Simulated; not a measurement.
Geometry optimisation, DFT PBEsol, scalar-relativistic, plane waves, PAW.

Input:

```yaml
crystal:
  lattice:
    - [10.86, 0.0, 0.0]
    - [0.0, 10.86, 0.0]
    - [0.0, 0.0, 10.86]
  atoms:
    - { symbol: Si, position: [0.4989283, 0.0015736, 0.0009625] }
    - { symbol: Si, position: [0.6259482, 0.1204361, 0.125461] }
    - { symbol: Si, position: [0.7473227, 0.2487775, 0.0043426] }
    - { symbol: Si, position: [0.8767629, 0.3741195, 0.1303128] }
    - { symbol: Si, position: [0.753482, 0.0009994, 0.249499] }
    - { symbol: Si, position: [0.8779081, 0.1213848, 0.3721608] }
    - { symbol: Si, position: [0.0037537, 0.0011428, -0.0002651] }
    - { symbol: Si, position: [0.1205379, 0.1272119, 0.1233731] }
    - { symbol: Si, position: [0.2519223, 0.2484206, 0.0016001] }
    - { symbol: Si, position: [0.3739866, 0.3771034, 0.1205608] }
    - { symbol: Si, position: [0.5025705, 0.5059048, 0.0005916] }
    - { symbol: Si, position: [0.6249519, 0.6281811, 0.1272061] }
    - { symbol: Si, position: [0.7507986, 0.7480964, 0.0037743] }
    - { symbol: Si, position: [0.8764833, 0.8790483, 0.1241443] }
    - { symbol: Si, position: [0.2524074, -0.0046159, 0.2519983] }
    - { symbol: Si, position: [0.3747649, 0.1234164, 0.3725289] }
    - { symbol: Si, position: [0.499224, 0.2481916, 0.2526977] }
    - { symbol: Si, position: [0.6271831, 0.3746644, 0.3767584] }
    - { symbol: Si, position: [0.7457752, 0.4985834, 0.2486544] }
    - { symbol: Si, position: [0.8719022, 0.6249039, 0.3813442] }
    - { symbol: Si, position: [0.4968071, 3.63e-05, 0.5044699] }
    - { symbol: Si, position: [0.6191325, 0.1252493, 0.6267761] }
    - { symbol: Si, position: [0.7524887, 0.2478113, 0.4983145] }
    - { symbol: Si, position: [0.8757862, 0.3742695, 0.6280244] }
    - { symbol: Si, position: [0.7481519, -0.0014183, 0.7550723] }
    - { symbol: Si, position: [0.8705243, 0.1267143, 0.8774993] }
    - { symbol: Si, position: [-0.0020741, 0.4991503, -0.0007695] }
    - { symbol: Si, position: [0.117871, 0.6255282, 0.1244186] }
    - { symbol: Si, position: [0.2502484, 0.7562703, -0.0017746] }
    - { symbol: Si, position: [0.3702501, 0.873669, 0.1281942] }
    - { symbol: Si, position: [-0.0015733, 0.2542484, 0.2488679] }
    - { symbol: Si, position: [0.1271871, 0.3781554, 0.3791306] }
    - { symbol: Si, position: [0.2512488, 0.5091594, 0.247315] }
    - { symbol: Si, position: [0.3765938, 0.6265347, 0.3785849] }
    - { symbol: Si, position: [0.4941508, 0.7522253, 0.252514] }
    - { symbol: Si, position: [0.6232428, 0.8695607, 0.3693186] }
    - { symbol: Si, position: [0.0018242, -0.0028726, 0.505215] }
    - { symbol: Si, position: [0.1268476, 0.1254248, 0.6288054] }
    - { symbol: Si, position: [0.2500778, 0.250996, 0.4985824] }
    - { symbol: Si, position: [0.3787265, 0.3730835, 0.627947] }
    - { symbol: Si, position: [0.4995944, 0.5017088, 0.500458] }
    - { symbol: P, position: [0.7488698, 0.7492603, 0.4989163], spin: 1.0 }
    - { symbol: Si, position: [0.8732915, 0.8759101, 0.6240292] }
    - { symbol: Si, position: [0.2468656, -0.0018905, 0.7544966] }
    - { symbol: Si, position: [0.368761, 0.1248008, 0.8745862] }
    - { symbol: Si, position: [0.4966037, 0.2458155, 0.7510006] }
    - { symbol: Si, position: [0.6295991, 0.3741948, 0.8758218] }
    - { symbol: Si, position: [0.7505009, 0.5038647, 0.7461497] }
    - { symbol: Si, position: [0.8775524, 0.6259558, 0.8759641] }
    - { symbol: Si, position: [-0.0009688, 0.7440344, 0.2559541] }
    - { symbol: Si, position: [0.1235128, 0.8723824, 0.3747277] }
    - { symbol: Si, position: [0.0037703, 0.5014543, 0.4965557] }
    - { symbol: Si, position: [0.1254653, 0.6207108, 0.6236836] }
    - { symbol: Si, position: [0.2481231, 0.7557339, 0.4986938] }
    - { symbol: Si, position: [0.3733961, 0.8754997, 0.6251202] }
    - { symbol: Si, position: [0.0010983, 0.250673, 0.7450777] }
    - { symbol: Si, position: [0.1267127, 0.3764103, 0.8711071] }
    - { symbol: Si, position: [0.2525865, 0.5015548, 0.744967] }
    - { symbol: Si, position: [0.3789489, 0.628019, 0.8746934] }
    - { symbol: Si, position: [0.4957084, 0.7479787, 0.743716] }
    - { symbol: Si, position: [0.626736, 0.8773555, 0.8752433] }
    - { symbol: Si, position: [0.0008943, 0.7467952, 0.7484362] }
    - { symbol: Si, position: [0.1214184, 0.8723065, 0.8772884] }
magnetization:
  spin_polarized: true
basis:
  ecutwfc: 420.0
kpoints:
  mp_grid: { grid: [1, 1, 1] }
hamiltonian:
  xc: pbesol
  pseudopotentials: { kind: paw, paw: { folder: soft_1 } }
scf:
  occupations: { method: gaussian, width: 0.05 }
  lower_state_search: "off"
relax:
  f_tol: 0.03
  max_steps: 60
  adjacent_minimum: "off"
```

Run as:

```bash
$ dft run input.yaml --threads 4 --pin off --max-ram 10240MiB --backend cpu --events-out ev --progress --plain --runs-dir out
```

Problem. Where does it end, and by what steps?

Solution. The forces met the threshold. Limits of this set-up: coarse k mesh, PAW files made for another functional, a typed lattice constant that wasn't relaxed here. After 9 steps the energy has fallen by 1.383 eV; Si41 moved furthest, 0.48 Å.

```tsv
step	energy less start (eV)	largest force component (eV/Å)	accepted
0	0.0000	1.214	yes
1	-1.2099	0.354	yes
2	-1.2988	0.177	yes
3	-1.3036	0.132	yes
4	-1.3185	0.231	yes
5	-1.3404	0.110	yes
6	-1.3517	0.170	yes
7	-1.3795	0.059	yes
8	-1.3797	0.073	yes
9	-1.3835	0.014	yes
```

```xyz
63
Lattice="10.8600 0.0000 0.0000 0.0000 10.8600 0.0000 0.0000 0.0000 10.8600" Properties=species:S:1:pos:R:3
Si 5.455 -0.070 -0.055
Si 6.798 1.358 1.363
Si 8.149 2.712 0.008
Si 9.456 4.105 1.407
Si 8.165 0.007 2.714
Si 9.480 1.416 4.063
Si -0.004 0.012 -0.017
Si 1.358 1.363 1.357
Si 2.717 2.708 0.013
Si 4.077 4.068 1.392
Si 5.406 5.428 0.015
Si 6.783 6.791 1.351
Si 8.111 8.140 -0.050
Si 9.480 9.518 1.306
Si 2.733 0.013 2.707
Si 4.103 1.358 4.083
Si 5.455 2.775 2.791
Si 6.720 4.266 4.271
Si 8.100 5.482 2.793
Si 9.511 6.885 4.066
Si 5.459 -0.029 5.444
Si 6.782 1.368 6.788
Si 8.111 2.771 5.441
Si 9.502 4.091 6.795
Si 8.100 -0.073 8.098
Si 9.457 1.313 9.475
Si -0.024 5.439 0.055
Si 1.415 6.791 1.365
Si 2.748 8.150 -0.026
Si 4.103 9.497 1.363
Si -0.004 2.737 2.708
Si 1.338 4.092 4.089
Si 2.753 5.427 2.775
Si 4.106 6.820 4.155
Si 5.460 8.136 2.749
Si 6.864 9.488 4.092
Si 0.006 0.071 5.409
Si 1.415 1.357 6.790
Si 2.747 2.746 5.430
Si 4.059 4.127 6.846
Si 5.440 5.741 5.816
P 8.175 8.151 5.429
Si 9.510 9.514 6.695
Si 2.753 -0.053 8.154
Si 4.077 1.330 9.512
Si 5.407 2.706 8.151
Si 6.749 4.055 9.525
Si 8.165 5.361 8.222
Si 9.503 6.787 9.490
Si 0.007 8.172 2.651
Si 1.316 9.552 4.030
Si -0.025 5.477 5.436
Si 1.361 6.792 6.788
Si 2.661 8.187 5.394
Si 4.105 9.425 6.762
Si -0.024 2.667 8.142
Si 1.270 4.027 9.555
Si 2.617 5.379 8.201
Si 4.060 6.734 9.453
Si 5.442 7.764 7.840
Si 6.721 9.310 9.316
Si -0.024 8.145 8.103
Si 1.339 9.491 9.488
```

Whether the end is a true minimum wasn't checked by a vibrational analysis.

Time of the run: 2.2 min on 4 threads of Arm Neoverse V1 (shared host), peak memory 1.6 GiB.
